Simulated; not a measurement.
A set of 12 reactions (group exchange), with CCSD(T)/CBS values in kJ/mol:

```json
{"reaction": "`Cl[Si](Cl)(Cl)[TeH]` + `B1N[SiH2]1` → `[TeH]B1N[SiH2]1` + `Cl[SiH](Cl)Cl`", "ΔE": "-2.0"}
{"reaction": "`COB(N)OC` + `CCC(=O)S` → `COB(N)S` + `CCC(=O)OC`", "ΔE": "16.3"}
{"reaction": "`C=C(S)[SiH2][SiH3]` + `O/C=C\\I` → `O/C=C/[SiH2][SiH3]` + `C=C(S)I`", "ΔE": "13.1"}
{"reaction": "`CC(=O)O[SiH2]Cl` + `[CH3][GeH]([OH])[F]` → `[OH][GeH]([F])[SiH2]Cl` + `COC(C)=O`", "ΔE": "175.0"}
{"reaction": "`[CH3][AlH][I]` + `CC(N)O` → `[OH][AlH][I]` + `CC(C)N`", "ΔE": "-155.0"}
{"reaction": "`BOC=N` + `B1CN1` → `BB1CN1` + `N=CO`", "ΔE": "112.9"}
{"reaction": "`[CH3][AlH][C](=N)[SeH]` + `B[CH2][GeH3]` → `B[CH2][GeH2][SeH]` + `[CH3][AlH][CH]=N`", "ΔE": "-62.9"}
{"reaction": "`C[CH](C)[Sn][OH]` + `CCC` → `C[CH](C)[Sn][CH](C)C` + H₂O", "ΔE": "102.9"}
{"reaction": "`C/C(BN)=C\\F` + `CCN` → `NBCCN` + `C/C=C\\F`", "ΔE": "30.8"}
{"reaction": "`[CH3][AlH][SiH2]Cl` + `[SiH3]S` → `[CH3][AlH][SiH2]S` + `[SiH3]Cl`", "ΔE": "-2.3"}
{"reaction": "`Cl[SiH2]Cl` + `NBCl` → `NB[SiH2]Cl` + Cl₂", "ΔE": "373.4"}
{"reaction": "`[OH][Al]([F])[CH2][SeH]` + `[SiH3][SiH3]` → `[SiH3][SiH2][SeH]` + `[CH3][Al]([OH])[F]`", "ΔE": "-106.2"}
```

Calculated with an electronic-structure code (gas phase, PBE0-D4/def2-TZVP geometries, no zero-point term in ΔE). CBS: MP2 limit from def2 TZ/QZ plus the TZ coupled-cluster correction, frozen cores. This one scheme is used for every species. Double bonds are as drawn, so ΔE can hold a change between cis and trans. DFT in def2-TZVPP. B3LYP here is the variant with VWN-RPA as its local correlation; programs differ in this. def2 core potentials past Kr. For Ge, I, Se, Sn, Te outer-core shells are correlated without core-valence functions, which leaves a few kJ/mol of doubt a bond. Scalar relativity is left out up to krypton. Each species was taken in one conformer, which may not be the lowest. Close contacts that the SMILES don't draw, and that count in the energies: Se···Al 2.74 Å in `[OH][Al]([F])[CH2][SeH]`.

Problem. Give the mean, mean absolute and largest difference (level minus CCSD(T)/CBS, kJ/mol) for: r2SCAN-D4, PBE0-D4, B3LYP-D4, ωB97M-V, B2PLYP, r2SCAN, B3LYP, MP2/def2-TZVPP, CCSD/def2-TZVPP, HF/def2-QZVPP, MP2/def2-QZVPP, SCS-MP2/def2-QZVPP, HF/CBS(def2), MP2/CBS(def2). (An estimate is asked.)

Solution. Computed: 
```tsv
level	mean	mean absolute	largest
r2SCAN-D4	2.0	6.2	17.1
PBE0-D4	-1.7	6.1	-19.0
B3LYP-D4	0.4	5.5	-15.7
ωB97M-V	1.3	3.0	10.2
B2PLYP	1.8	3.7	20.5
r2SCAN	2.2	6.7	20.7
B3LYP	0.7	7.3	30.0
MP2/def2-TZVPP	2.3	5.4	25.8
CCSD/def2-TZVPP	0.0	2.7	-8.1
HF/def2-QZVPP	2.3	9.4	29.6
MP2/def2-QZVPP	2.2	4.9	23.4
SCS-MP2/def2-QZVPP	1.7	3.9	12.4
HF/CBS(def2)	2.3	9.4	29.7
MP2/CBS(def2)	2.1	5.2	22.9
```

The largest T1 diagnostic in the set is 0.015, for `BOC=N` (customary mark 0.02).

CCSD(T)/CBS is a level of theory with its own doubt, and the functionals carry their triple-zeta basis error, so these figures describe this set and don't rank the functionals.

Wall times of runs on species here (2 to 21 atoms): PBE0-D4/def2-TZVPP single point (48 runs), 0.2 to 9.6 s each on 2 to 8 threads, plus one NVIDIA H100 GPU for one of the runs; r2SCAN-D4/def2-TZVPP single point (48 runs), 0.45 to 12 s each on 2 to 8 threads, plus one NVIDIA H100 GPU for one of the runs; wB97M-V/def2-TZVPP single point (48 runs), 0.55 to 30 s each on 2 to 8 threads, plus one NVIDIA H100 GPU for one of the runs; CCSD(T)/def2-QZVPP single point (6 runs), 1.4 s to 9.2 min each on 2 threads, plus one NVIDIA H100 GPU for one of the runs; PBE0-D4/def2-TZVP relaxation (48 runs), 0.8 s to 7.7 min each on 2 to 8 threads, plus one NVIDIA H100 GPU for 2 of the runs; PBE0-D4/def2-TZVP vibrational analysis (38 runs), 0.8 s to 5.8 min each on 2 to 8 threads, plus one NVIDIA H100 GPU for one of the runs. They ran on various AMD EPYC, Arm Neoverse and Intel Xeon processors (where recorded). Some hosts and some GPUs were shared, and the program was a development build.
